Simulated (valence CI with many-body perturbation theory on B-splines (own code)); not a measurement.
E1 line list for Fr LVII

Computed by configuration interaction combined with many-body perturbation theory (CI+MBPT): three valence electrons over a frozen Dirac-Fock core [Ar] 3d10, radial functions for each j: 11 s, 11 p, 10 d, 8 f, 5 g, 2 h, with the one-electron correlation potential Σ1, the two-electron term Σ2, the three-electron term Σ3, Breit, model QED; selected CI, second order for the rest, scaled by the run's own slope (own B-spline code, finite nucleus).

No measured spectrum was set against this ion. As an estimate, large intervals hold to a few tenths of a per cent, small ones and those within an open d or f shell to about a per cent.

Lines 101 to 150 of 565 in falling wavelength, among levels below 10697 × 10³ cm⁻¹, chosen from the strongest by gf and those to the six lowest levels. Wavelengths and rates use the calculated energies. Electric multipoles are in the length gauge, E1 and E2 with the static RPA response of the core. Weak lines are less certain than strong ones. Lines between different terms over intervals too small for the method are left out, as are lines whose strength nearly cancels. Where a level lies close to another of its J and parity, the split of strength between their lines is uncertain. The highest levels of a list are the least certain.

Levels are named by their leading jj configuration (3d3/2^4 stands for four electrons in 3d with j = 3/2), which in mixed levels can hold well under half, so a name can repeat and another be missing. Letters in brackets count levels of one name in rising energy.

```csv
λ vac (Å),Upper,Lower,A (s⁻¹),S (a.u.) with core polarisation,S without
52.80,(4s 4p3/2 4d5/2) J=3/2 [a],(4s 4p3/2^2) J=3/2,1.84e+11,5.34e-02,5.60e-02
52.60,(4s 4p3/2 4f7/2) J=3/2,(4s 4p3/2 4d5/2) J=3/2 [a],2.28e+11,6.54e-02,6.84e-02
52.27,(4p1/2 4p3/2 4f7/2) J=11/2,(4p1/2 4p3/2 4d5/2) J=9/2,3.27e+11,2.77e-01,2.89e-01
52.26,(4p1/2 4p3/2 4f7/2) J=9/2 [b],(4p1/2 4p3/2 4d5/2) J=9/2,1.53e+11,1.08e-01,1.13e-01
52.26,(4s 4p3/2 4f7/2) J=9/2 [a],(4s 4p3/2 4d5/2) J=9/2,5.95e+10,4.19e-02,4.38e-02
52.02,(4p1/2 4d3/2 4d5/2) J=7/2 [a],(4p1/2 4p3/2 4d3/2) J=7/2,8.65e+10,4.81e-02,5.03e-02
51.98,(4p1/2 4p3/2 4f7/2) J=9/2 [a],(4p1/2 4p3/2 4d5/2) J=7/2 [a],4.13e+11,2.86e-01,2.99e-01
51.91,(4s 4p3/2 4f5/2) J=5/2,(4s 4p3/2 4d5/2) J=5/2 [a],1.25e+11,5.17e-02,5.42e-02
51.83,(4s 4d5/2^2) J=5/2,(4s 4p3/2 4d5/2) J=3/2 [b],4.34e+11,1.79e-01,1.88e-01
51.79,(4s 4d5/2 4f5/2) J=7/2 [b],(4s 4p3/2 4f5/2) J=5/2,1.33e+11,7.27e-02,7.62e-02
51.51,(4p1/2 4p3/2 4f7/2) J=5/2 [b],(4p1/2 4p3/2 4d5/2) J=5/2 [a],2.78e+11,1.13e-01,1.18e-01
51.51,(4s 4d3/2 4d5/2) J=5/2 [c],(4s 4p3/2 4d3/2) J=5/2 [b],1.06e+11,4.30e-02,4.51e-02
51.40,(4s 4p3/2 4f7/2) J=11/2,(4s 4p3/2 4d5/2) J=9/2,4.25e+11,3.42e-01,3.57e-01
51.40,(4s 4d5/2^2) J=3/2,(4s 4p3/2 4d5/2) J=5/2 [b],1.50e+11,4.01e-02,4.21e-02
51.38,(4p1/2 4p3/2 4f7/2) J=3/2,(4p1/2 4p3/2 4d5/2) J=3/2 [a],2.80e+11,7.49e-02,7.84e-02
51.35,(4p1/2 4d3/2 4d5/2) J=9/2,(4p1/2 4p3/2 4d3/2) J=7/2,1.08e+11,7.24e-02,7.59e-02
51.34,(4s 4d5/2 4f5/2) J=5/2 [b],(4s 4p3/2 4f5/2) J=3/2 [b],2.12e+11,8.48e-02,8.89e-02
51.30,(4p1/2 4d5/2^2) J=5/2,(4s 4d3/2^2) J=3/2,1.56e+11,6.23e-02,6.52e-02
51.16,(4p1/2 4d5/2^2) J=3/2,(4p1/2 4p3/2 4d5/2) J=1/2,4.80e+11,1.27e-01,1.33e-01
51.10,(4s 4p3/2 4f7/2) J=9/2 [b],(4s 4p3/2 4d5/2) J=7/2 [a],3.34e+11,2.20e-01,2.30e-01
51.08,(4s 4d5/2 4f5/2) J=3/2 [b],(4s 4p3/2 4f5/2) J=3/2 [b],2.11e+11,5.56e-02,5.83e-02
51.04,(4s 4d5/2 4f5/2) J=5/2 [b],(4s 4p3/2 4f5/2) J=5/2,1.58e+11,6.21e-02,6.51e-02
50.98,(4p1/2 4d3/2 4d5/2) J=5/2 [b],(4p1/2 4p3/2 4d3/2) J=5/2 [b],9.50e+10,3.73e-02,3.90e-02
50.93,(4p1/2 4d5/2^2) J=5/2,(4p1/2 4p3/2 4d5/2) J=3/2 [b],2.82e+11,1.10e-01,1.15e-01
50.91,(4p1/2 4p3/2 4f5/2) J=7/2 [b],(4p1/2 4p3/2 4d5/2) J=7/2 [a],8.16e+10,4.25e-02,4.46e-02
50.90,(4s 4d5/2 4f5/2) J=11/2,(4s 4p3/2 4f5/2) J=9/2,4.62e+11,3.61e-01,3.77e-01
50.80,(4s 4d5/2^2) J=7/2,(4s 4p3/2 4d5/2) J=5/2 [b],1.22e+12,6.30e-01,6.61e-01
50.70,(4s 4d3/2 4d5/2) J=7/2 [a],(4s 4p3/2 4d3/2) J=7/2,8.07e+10,4.15e-02,4.35e-02
50.66,(4s 4p3/2 4f7/2) J=5/2 [b],(4s 4p3/2 4d5/2) J=3/2 [a],1.37e+11,5.26e-02,5.51e-02
50.63,(4p1/2 4p3/2 4d5/2) J=3/2 [a],(4p1/2 4p3/2^2) J=3/2,2.82e+11,7.23e-02,7.58e-02
50.60,(4p1/2 4p3/2 4d5/2) J=5/2 [a],(4p1/2 4p3/2^2) J=5/2,2.67e+11,1.03e-01,1.07e-01
50.58,(4s 4d5/2^2) J=9/2,(4s 4p3/2 4d5/2) J=7/2 [b],6.17e+11,3.94e-01,4.12e-01
50.54,(4p1/2 4d3/2 4d5/2) J=5/2 [b],(4p1/2 4p3/2 4d3/2) J=3/2 [b],1.07e+11,4.10e-02,4.30e-02
50.52,(4s 4d5/2^2) J=3/2,(4s 4p3/2 4d5/2) J=3/2 [b],3.06e+11,7.80e-02,8.18e-02
50.41,(4p1/2 4d5/2^2) J=9/2,(4p1/2 4p3/2 4d5/2) J=7/2 [b],1.04e+12,6.60e-01,6.91e-01
50.32,(4s 4d5/2 4f7/2) J=9/2,(4s 4p3/2 4f5/2) J=9/2,2.59e+11,1.63e-01,1.71e-01
50.29,(4s 4d3/2 4d5/2) J=1/2,(4s 4p3/2 4d3/2) J=1/2 [b],4.38e+11,5.51e-02,5.77e-02
50.28,(4s 4d5/2 4f5/2) J=7/2 [b],(4s 4p3/2 4f7/2) J=5/2 [a],3.00e+11,1.50e-01,1.58e-01
50.25,(4s 4p1/2 4d5/2) J=5/2 [a],(4s 4p1/2 4p3/2) J=5/2,2.11e+10,7.91e-03,8.31e-03
50.24,(4p1/2 4d5/2^2) J=7/2,(4p1/2 4p3/2 4d5/2) J=5/2 [b],1.32e+12,6.61e-01,6.92e-01
50.22,(4s 4p3/2 4f5/2) J=9/2,(4s 4p3/2 4d5/2) J=9/2,1.61e+11,1.01e-01,1.05e-01
50.19,(4s 4p1/2 4d5/2) J=3/2,(4s 4p1/2 4p3/2) J=1/2,4.27e+11,1.06e-01,1.12e-01
50.17,(4p1/2 4d5/2^2) J=5/2,(4p1/2 4p3/2 4d5/2) J=7/2 [b],1.40e+11,5.24e-02,5.50e-02
50.14,(4s 4p1/2 4d5/2) J=5/2 [b],(4s 4p1/2 4p3/2) J=3/2 [b],3.98e+11,1.49e-01,1.56e-01
50.13,(4p1/2 4d3/2 4d5/2) J=5/2 [a],(4p1/2 4p3/2 4d3/2) J=3/2 [a],1.50e+11,5.60e-02,5.87e-02
50.12,(4p1/2 4d5/2^2) J=7/2,(4p1/2 4p3/2 4d5/2) J=7/2 [b],9.17e+10,4.56e-02,4.78e-02
50.07,(4p1/2 4d3/2 4d5/2) J=7/2 [a],(4p1/2 4p3/2 4d3/2) J=5/2 [a],1.87e+11,9.28e-02,9.72e-02
50.01,(4s 4d5/2 4f7/2) J=13/2,(4s 4p3/2 4f7/2) J=11/2,5.96e+11,5.15e-01,5.40e-01
49.74,(4s 4d5/2 4f5/2) J=11/2,(4s 4p3/2 4f7/2) J=11/2,5.96e+10,4.35e-02,4.56e-02
49.71,(4s 4d3/2 4d5/2) J=5/2 [c],(4s 4p3/2 4d3/2) J=3/2 [b],1.18e+11,4.28e-02,4.50e-02
```

Run time: the run behind this took 1.7 min of wall time on one thread of Arm Neoverse V1. The host was shared with other jobs, which can slow a run.
